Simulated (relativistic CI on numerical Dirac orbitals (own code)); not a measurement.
**Radial parameters of Md³⁰⁺**

These numbers are calculated, not measured: Dirac-Coulomb-Breit CI, orbitals from a KLI potential per configuration, model QED, unscaled Slater integrals (own radial code, finite nucleus).

Slater integrals F^k, G^k are unscaled and averaged over j, outside the closed core [Kr] 4d10 4f14; ζ comes from projecting the Hamiltonian with its Breit term on Σ l·s of the shell.

- 5s²5p⁶5d³: F^2(5d,5d) = 164170, F^4(5d,5d) = 113770, ζ(5d) = 66594 cm⁻¹; <r>(5d) = 0.6338, <r^2>(5d) = 0.4514 (bohr units).
- 5s²5p⁶5d²5f: F^2(5d,5d) = 164160, F^4(5d,5d) = 113750, ζ(5d) = 66783, F^2(5d,5f) = 155320, F^4(5d,5f) = 106430, G^1(5d,5f) = 192140, G^3(5d,5f) = 123820, G^5(5d,5f) = 90776, ζ(5f) = 11243 cm⁻¹; <r>(5d) = 0.6337, <r^2>(5d) = 0.4513, <r>(5f) = 0.6806, <r^2>(5f) = 0.525 (bohr units).
- 5s²5p⁵5d⁴: ζ(5p) = 653340, F^2(5d,5d) = 164250, F^4(5d,5d) = 113820, F^2(5p,5d) = 169480, G^1(5p,5d) = 209570, G^3(5p,5d) = 134130, ζ(5d) = 66842 cm⁻¹; <r>(5p) = 0.5809, <r^2>(5p) = 0.3781, <r>(5d) = 0.6334, <r^2>(5d) = 0.4509 (bohr units).

Task: Give the Racah parameters of the d shell in 5s²5p⁶5d³.

Result: B = F²/49 − 5F⁴/441 = 2060 cm⁻¹ and C = 35F⁴/441 = 9029 cm⁻¹.

Averages of the first 10 configurations, taken without configuration mixing, which lowers the lowest level and can move excited configurations by several eV; other configurations of the list can lie among them:

```csv
Configuration,Parity,States,Average energy above the lowest level (eV)
5s²5p⁶5d³,even,120,39.3
5s²5p⁶5d²5f,odd,630,215.0
5s²5p⁵5d⁴,odd,1260,226.4
5s²5p⁶5d²6s,even,90,237.9
5s²5p⁶5d²5g,even,810,372.5
5s5p⁶5d⁴,even,420,400.7
5s²5p⁶5d²6p,odd,270,312.1
5s²5p⁶5d5f6s,odd,280,414.9
5s5p⁶5d³5f,odd,3360,575.4
5s²5p⁶5d6s6p,odd,120,512.3
```

Cost: the calculation behind this needed 4.7 s (wall time) on one thread of Arm Neoverse N1. The host was shared with other jobs.
